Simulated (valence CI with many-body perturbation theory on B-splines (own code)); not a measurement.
E1 transitions of Hs5+

Computed by configuration interaction combined with many-body perturbation theory (CI+MBPT): three valence electrons over a frozen Dirac-Fock core [Rn] 5f14, radial functions for each j: 7 s, 7 p, 8 d, 6 f, 4 g, 1 h, with the one-electron correlation potential Σ1, the two-electron term Σ2, the three-electron term Σ3, Breit, model QED; selected CI, second order for the rest, scaled by the run's own slope (own B-spline code, finite nucleus).

No measured spectrum was set against this ion. As an estimate, terms of the open shell hold to 2 to 4 % of their energy, and close levels can change places; different configurations can be misplaced against each other by 1,000 to 8,000 cm⁻¹. The list stops below the first excitations out of the core.

Lines 51 to 100 of 600 in falling wavelength, among levels below 242160 cm⁻¹, chosen from the strongest by gf and those to the six lowest levels. Wavelengths and rates use the calculated energies, so an error of 2000 cm⁻¹ moves a line at 1269 Å by 2.5 % and its rate by three times that or more. Electric multipoles are in the length gauge, E1 and E2 with the static RPA response of the core. Weak lines are less certain than strong ones. Lines between different terms over intervals too small for the method are left out, as are lines whose strength nearly cancels. Where a level lies close to another of its J and parity, the split of strength between their lines is uncertain.

Levels are named by their leading jj configuration (3d3/2^4 stands for four electrons in 3d with j = 3/2), which in mixed levels can hold well under half, so a name can repeat and another be missing. Letters in brackets count levels of one name in rising energy.

| λ vac (Å) | Upper | Lower | A (s⁻¹) | log gf | Branch % |
| --- | --- | --- | --- | --- | --- |
| 1269 | (6d5/2^2 7p1/2) J=9/2 | (6d5/2^2 7s) J=9/2 | 4.48e+08 | 0.03 | 12.6 |
| 1259 | (6d3/2^2 7p1/2) J=5/2 | (6d3/2^2 6d5/2) J=5/2 [b] | 4.19e+07 | -1.22 | 3.2 |
| 1258 | (6d3/2 6d5/2 7p1/2) J=7/2 [b] | (6d3/2 6d5/2 7s) J=9/2 | 6.02e+08 | 0.06 | 14.4 |
| 1254 | (6d3/2^2 7p1/2) J=3/2 | (6d3/2^2 7s) J=5/2 | 4.85e+08 | -0.34 | 13.1 |
| 1253 | (6d3/2 6d5/2 7p1/2) J=5/2 [b] | (6d3/2 6d5/2 7s) J=5/2 [a] | 1.38e+08 | -0.71 | 3.5 |
| 1247 | (6d3/2 6d5/2 7p1/2) J=3/2 [b] | (6d3/2 6d5/2 7s) J=5/2 [b] | 5.42e+07 | -1.30 | 1.3 |
| 1227 | (6d3/2 7s 7p1/2) J=5/2 | (6d5/2^2 7s) J=5/2 | 7.42e+07 | -1.00 | 1.3 |
| 1220 | (6d3/2 6d5/2 7p1/2) J=3/2 [b] | (6d3/2 6d5/2 7s) J=3/2 [a] | 4.47e+08 | -0.40 | 11.1 |
| 1207 | (6d3/2 7s 7p1/2) J=3/2 [b] | (6d5/2^2 7s) J=5/2 | 6.63e+07 | -1.24 | 1.3 |
| 1199 | (6d3/2^2 7p1/2) J=3/2 | (6d3/2^2 7s) J=3/2 | 1.15e+08 | -1.00 | 3.1 |
| 1195 | (6d3/2 6d5/2 7p1/2) J=3/2 [b] | (6d3/2 6d5/2 7s) J=5/2 [a] | 1.27e+08 | -0.96 | 3.1 |
| 1169 | (6d3/2 6d5/2 7p1/2) J=7/2 [a] | (6d3/2 6d5/2^2) J=5/2 [b] | 2.15e+08 | -0.45 | 9.8 |
| 1160 | (6d3/2 6d5/2 7p1/2) J=9/2 | (6d3/2 6d5/2 7s) J=7/2 [a] | 1.15e+08 | -0.64 | 4.2 |
| 1157 | (6d3/2 6d5/2 7p1/2) J=5/2 [a] | (6d3/2 6d5/2^2) J=5/2 [b] | 1.46e+08 | -0.76 | 4.8 |
| 1156 | (6d5/2^2 7p1/2) J=7/2 | (6d3/2 6d5/2 7s) J=7/2 [b] | 9.58e+07 | -0.81 | 2.3 |
| 1156 | (6d3/2 6d5/2 7p1/2) J=7/2 [a] | (6d3/2 6d5/2^2) J=7/2 [b] | 5.37e+07 | -1.07 | 2.5 |
| 1154 | (6d3/2 6d5/2 7p1/2) J=5/2 [b] | (6d3/2 6d5/2 7s) J=7/2 [a] | 1.97e+08 | -0.63 | 5.0 |
| 1149 | (6d5/2^2 7p1/2) J=5/2 | (6d5/2^3) J=5/2 | 1.33e+08 | -0.80 | 3.8 |
| 1144 | (6d3/2 6d5/2 7p1/2) J=5/2 [a] | (6d3/2 6d5/2^2) J=7/2 [b] | 6.18e+07 | -1.14 | 2.0 |
| 1142 | (6d3/2^2 7p1/2) J=3/2 | (6d3/2^2 6d5/2) J=5/2 [b] | 6.67e+07 | -1.28 | 1.8 |
| 1135 | (6d3/2 6d5/2 7p1/2) J=9/2 | (6d5/2^3) J=9/2 | 8.45e+07 | -0.79 | 3.1 |
| 1133 | (6d5/2^2 7p1/2) J=5/2 | (6d3/2 6d5/2 7s) J=3/2 [b] | 5.20e+07 | -1.22 | 1.5 |
| 1132 | (6d5/2^2 7p1/2) J=9/2 | (6d3/2 6d5/2 7s) J=7/2 [b] | 7.40e+07 | -0.85 | 2.1 |
| 1110 | (6d5/2^2 7p1/2) J=3/2 | (6d5/2^3) J=5/2 | 6.74e+07 | -1.30 | 1.5 |
| 1095 | (6d3/2 6d5/2 7p1/2) J=7/2 [b] | (6d5/2^3) J=9/2 | 6.58e+07 | -1.02 | 1.6 |
| 1083 | (6d3/2 6d5/2 7p1/2) J=3/2 [b] | (6d3/2^2 7s) J=1/2 | 1.16e+08 | -1.09 | 2.9 |
| 1077 | (6d3/2 6d5/2 7p3/2) J=9/2 [a] | (6d5/2^2 7s) J=7/2 | 7.62e+07 | -0.88 | 1.1 |
| 1074 | (6d3/2 6d5/2 7p3/2) J=7/2 [a] | (6d5/2^2 7s) J=7/2 | 5.43e+07 | -1.12 | 0.7 |
| 1073 | (6d3/2^2 7p3/2) J=5/2 | (6d3/2 6d5/2 7s) J=3/2 [b] | 1.26e+08 | -0.88 | 1.6 |
| 1064 | (6d3/2^2 7p1/2) J=5/2 | (6d3/2^2 6d5/2) J=7/2 | 4.74e+06 | -2.32 | 0.4 |
| 1049 | (6d3/2 6d5/2 7p1/2) J=7/2 [a] | (6d3/2^2 7s) J=5/2 | 8.71e+07 | -0.94 | 4.0 |
| 1047 | (6d5/2^2 7p1/2) J=7/2 | (6d3/2 6d5/2 7s) J=9/2 | 1.47e+08 | -0.71 | 3.5 |
| 1045 | (6d5/2^2 7p1/2) J=5/2 | (6d3/2 6d5/2 7s) J=5/2 [b] | 5.77e+07 | -1.25 | 1.7 |
| 1042 | (6d3/2 6d5/2 7p3/2) J=5/2 [b] | (6d5/2^2 7s) J=3/2 | 9.43e+07 | -1.04 | 1.1 |
| 1042 | (6d3/2^2 7p1/2) J=5/2 | (6d3/2^2 6d5/2) J=3/2 | 2.84e+07 | -1.56 | 2.2 |
| 1040 | (6d3/2 6d5/2 7p1/2) J=9/2 | (6d3/2 6d5/2^2) J=7/2 [b] | 5.78e+07 | -1.03 | 2.1 |
| 1039 | (6d3/2 7s 7p1/2) J=5/2 | (6d5/2^3) J=5/2 | 6.15e+07 | -1.22 | 1.1 |
| 1027 | (6d3/2 6d5/2 7p3/2) J=5/2 [e] | (6d3/2 7s^2) J=3/2 | 1.01e+08 | -1.02 | 1.2 |
| 1027 | (6d5/2^2 7p1/2) J=9/2 | (6d3/2 6d5/2 7s) J=9/2 | 8.83e+07 | -0.86 | 2.5 |
| 1026 | (6d5/2^2 7p1/2) J=5/2 | (6d3/2 6d5/2 7s) J=3/2 [a] | 5.32e+07 | -1.30 | 1.5 |
| 1007 | (6d3/2^2 7p3/2) J=3/2 [a] | (6d3/2 6d5/2 7s) J=5/2 [b] | 8.32e+07 | -1.30 | 0.8 |
| 1006 | (6d3/2 6d5/2 7p1/2) J=7/2 [b] | (6d3/2 6d5/2^2) J=7/2 [b] | 5.16e+07 | -1.20 | 1.2 |
| 998.6 | (6d3/2 6d5/2 7p1/2) J=5/2 [b] | (6d3/2 6d5/2^2) J=5/2 [a] | 7.95e+07 | -1.15 | 2.0 |
| 993.1 | (6d3/2^2 7p1/2) J=5/2 | (6d3/2^2 6d5/2) J=5/2 [a] | 2.80e+06 | -2.61 | 0.2 |
| 991.5 | (6d3/2^2 7p3/2) J=3/2 [b] | (6d3/2 6d5/2 7s) J=1/2 | 1.17e+08 | -1.16 | 1.2 |
| 991.0 | (6d3/2 6d5/2 7p3/2) J=7/2 [b] | (6d5/2^2 7s) J=5/2 | 4.70e+07 | -1.26 | 0.5 |
| 990.1 | (6d3/2^2 7p3/2) J=7/2 | (6d3/2 6d5/2 7s) J=5/2 [b] | 9.63e+07 | -0.95 | 1.0 |
| 987.8 | (6d3/2^2 7p1/2) J=3/2 | (6d3/2^2 6d5/2) J=1/2 | 1.81e+07 | -1.97 | 0.5 |
| 965.3 | (6d3/2 6d5/2 7p3/2) J=9/2 [b] | (6d5/2^2 7s) J=7/2 | 5.47e+07 | -1.12 | 0.5 |
| 963.7 | (6d3/2 7s 7p1/2) J=5/2 | (6d3/2 6d5/2^2) J=3/2 [b] | 7.43e+07 | -1.21 | 1.3 |

The calculation behind this needed 1.7 min (wall time) on one thread of Intel Xeon at 2.3 GHz. The host was shared, so the time is rough.
